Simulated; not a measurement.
These are the eigenvalues of the occupied orbitals of an atom or ion with whole-number occupations (hartree). Calculated with a radial shooting solver on a logarithmic mesh with Libxc functionals: scalar-relativistic Kohn-Sham, BLYP, spin-polarised, spherical densities, finite nucleus; Fermi nuclear charge, rms radius of each element as measured or else 0.836 A^(1/3) + 0.57 fm.

1s up: -5878.082
1s down: -5878.072
2s up: -1328.364
2s down: -1327.716
2p up: -1098.661
2p down: -1098.064
3s up: -494.8081
3s down: -493.8966
3p up: -430.9143
3p down: -430.0583
3d up: -389.1467
3d down: -388.0912

Which element is it, and in what charge state? The configuration may be excited. Open shells, if any, are filled with parallel spins first.

Answer. Z = 103, lawrencium, charge +78: Lr78+ in [Ar] 3d7. The list shows which subshells hold electrons but not how many an open one holds; the 1s level, -5878.1 hartree, gives Z - s = 108.4 by -(Z - s)^2/2, which with screening and relativity narrows Z to a few neighbours, and the depths of the outer levels then fix element, charge and occupations together.

The calculation behind this took 0.14 s of wall time on one thread (processor not recorded).
